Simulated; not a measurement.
Values are calculated unless marked as measured or tabulated.
Og, configuration [Rn] 5f14 6d10 7s2 7p6 (a chosen configuration; the ground configuration is not known). Code: a radial shooting solver on a logarithmic mesh with Libxc functionals. Model: Dirac Kohn-Sham, exchange-only LDA, spin-unpolarised, spherical densities, point nucleus.

Radial electron density D(r) = 4 pi r^2 rho(r):

r (bohr)   D(r) (e/bohr)
0.0005003          65.07
0.0005872          74.94
0.000689           86.00
0.0008086          98.27
0.0009489          111.7
0.001114           126.3
0.001307           141.7
0.001533           157.8
0.0018             174.1
0.002112           189.9
0.002478           204.6
0.002908           217.2
0.003413           226.9
0.004005           232.6
0.0047             233.7
0.005471           230.2
0.006421           222.2
0.007535           211.1
0.008842           199.2
0.01038            189.6
0.01218            185.6
0.01429            189.5
0.01677            201.5
0.01968            218.4
0.02309            234.1
0.0271             241.5
0.0318             236.5
0.03732            221.4
0.0438             206.3
0.05139            203.3
0.06031            217.4
0.07078            239.2
0.08306            248.6
0.09747            232.5
0.1144             200.3
0.1342             178.7
0.1575             182.9
0.1848             196.8
0.2169             188.8
0.2546             150.7
0.2987             107.8
0.3506             86.79
0.4114             86.00
0.4828             84.94
0.5665             72.72
0.6648             55.02
0.7802             40.25
0.9083             30.82
1.066              23.76
1.251              17.91
1.468              12.95
1.723              9.020
2.021              6.129
2.372              4.088
2.784              2.656
3.267              1.642
3.834             0.9351
4.499             0.4739
5.279             0.2069
6.195            0.07544
7.27             0.02231
8.532           0.005189
10.01          0.0009182

D(r) has 5 maxima, at r = 0.00452, 0.0275, 0.0817, 0.192, 0.442 bohr, and minima at 0.0123, 0.0490, 0.141, 0.380 bohr, inside which lie 2.37, 10.40, 30.21, 64.16 electrons.

Timing: the calculation behind this took 0.3 s on one thread of Arm Neoverse N1. The host was shared, so the time is rough.
